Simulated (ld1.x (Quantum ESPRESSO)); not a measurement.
## holmium: excitation energies, all-electron against PAW

- Element: holmium (Ho)
- Generator: ld1.x (Quantum ESPRESSO) 7.5
- Type: PAW
- Functional: PBEsol
- Relativity: scalar-relativistic
- Frozen core: [Kr]
- Valence charge: 31
- Reference configuration: 4d10 4f11 5s2 5p6 5d0 6s2 6p0
- Partial waves: 5s (bound): rcut 1.65, rcutus 2.00 bohr; 6s (bound): rcut 1.65, rcutus 2.00 bohr; 5p (bound): rcut 2.00, rcutus 2.30 bohr; 6p (bound, empty): rcut 2.00, rcutus 2.30 bohr; 4d (bound): rcut 0.80, rcutus 0.85 bohr; 5d (bound, empty): rcut 0.80, rcutus 0.85 bohr; 4f (bound): rcut 0.85, rcutus 1.20 bohr; 4f channel at 0.1 Ry: rcut 0.85, rcutus 1.20 bohr
- Local potential: all-electron potential smoothed inside 0.70 bohr (lloc = -2)
- Core correction: a·sin(br)/r model core inside 0.40 bohr
- Augmentation charge: PSQ, inside the norm-conserving radii

Energies are relative to the spin-unpolarised reference configuration 4d10 4f11 5s2 5p6 5d0 6s2 6p0; without spin polarisation the order of configurations can differ from experiment. The frozen-core shift is the all-electron ΔE with the core orbitals held at their reference shape minus the fully relaxed ΔE.

Its overlap operator is not positive definite in a basis up to 400 Ry (lowest eigenvalue s -0.02, p -0.52), so the file is unfit for use: the generalised eigenproblem breaks down once the basis is large enough, and its test numbers describe a broken file.

```tsv
valence configuration	charge	ΔE all-electron (eV)	error AE − PS (meV)	frozen-core shift (meV)
4d10 4f11 5s2 5p6 5d0 6s1 6p0	+1	6.323	-2.7	+3.3
4d10 4f11 5s2 5p6 5d0 6s0 6p0	+2	18.019	-7.1	+8.4
4d10 4f10 5s2 5p6 5d0 6s0 6p0	+3	44.022	-228	-37
4d10 4f9 5s2 5p6 5d0 6s0 6p0	+4	89.281	-1098	n/a
4d10 4f11 5s2 5p6 5d1 6s1 6p0	0	2.793	-3.3	+1.5
4d10 4f11 5s2 5p6 5d0 6s1.5 6p0	+0.5	2.519	-1.0	+1.3
4d10 4f11 5s2 5p6 5d1 6s0 6p0	+1	8.623	-6.9	+4.6
```

A variational frozen-core shift is positive and of second order in the change. This column holds negative values, so the frozen-core run of ld1.x carries numerical noise or an error of first order here, and the column gives no more than the rough size of the effect.

The ghost test of this file was not conclusive.

Run time: the run behind this took 5.1 s (wall time) on one thread (processor not recorded).
